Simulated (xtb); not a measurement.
thionyl fluoride (F2OS), singlet, geometry from GFN2-xTB; GFN2-xTB with ALPB(water) in xtb.

This input is right and runs as meant.

xtb was given this input:
```
$ xtb mol.xyz --gfn 2 --chrg 0 --uhf 0 --alpb water --json

# file mol.xyz
4

O      1.36431422    -0.14953623    -0.37776966
S      0.20253837    -0.00630885     0.40783444
F     -0.66691673     1.26541662    -0.23549748
F     -0.90587522    -1.12127979    -0.15374626
```

It converges to -16.83956 Eh.

Edit:
```diff
-$ xtb mol.xyz --gfn 2 --chrg 0 --uhf 0 --alpb water --json
+$ xtb mol.xyz --gfn 3 --chrg 0 --uhf 0 --alpb water --json
```

Problem. What happens when this is run?

Solution. --gfn 3 names no method. The program accepts it and gives the same energy as the correct input, -16.83956 Eh, so here the slip does no harm.

Edit:
```diff
-S      0.20253837    -0.00630885     0.40783444
+S     0.20253837   -0.00630885
```

Problem. Predict the outcome of the edited job.

Solution. The z coordinate of atom 2 was lost. The program stops before any SCF cycle: `-1- Error: Could not parse coordinates from xyz file`.

Edit:
```diff
 # file mol.xyz
-4
+5
```

Problem. What happens when this is run?

Solution. The first line of the XYZ file counts one atom too many. The program stops before any SCF cycle: `-1- Error: Atom number missmatch in xyz file`.

Edit:
```diff
-$ xtb mol.xyz --gfn 2 --chrg 0 --uhf 0 --alpb water --json
+$ xtb mol.xyz --gfn 2 --chrg 0 --uhf 0 --alpb water --charge=0 --json
```

Problem. Predict the outcome of the edited job.

Solution. An option is misspelt. The program ignores the option; the run is otherwise unchanged.
